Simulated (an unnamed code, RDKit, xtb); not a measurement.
Molecule: trifluoro(iodo)germane, sum formula GeIF3 (charge 0, singlet). SMILES: [F][Ge]([I])([F])[F]

Atoms: F1, Ge2, F3, F4, I5. Bonds: F1-Ge2, Ge2-F3, Ge2-F4, Ge2-I5.

Optimised bond lengths (Å) and angles (degrees) at several levels: GFN-FF with xtb; UFF with RDKit; PBE/def2-TZVP with the unnamed code; B3LYP-D3(BJ)/def2-TZVP with the unnamed code; wB97X-V/def2-TZVP with the unnamed code.

```tsv
coordinate	GFN-FF	UFF	PBE/def2-TZVP	B3LYP-D3(BJ)/def2-TZVP	wB97X-V/def2-TZVP
F1-Ge2	1.707	?	1.731	1.716	1.706
Ge2-F3	1.707	?	1.731	1.716	1.706
Ge2-I5	2.551	?	2.470	2.464	2.433
F1-Ge2-F3	106.7	?	106.5	106.4	106.5
F1-Ge2-I5	112.1	?	112.3	112.4	112.3
```

What belongs in the gaps?


- F1-Ge2, UFF: 1.756
- Ge2-F3, UFF: 1.756
- Ge2-I5, UFF: 2.537
- F1-Ge2-F3, UFF: 109.5
- F1-Ge2-I5, UFF: 109.5
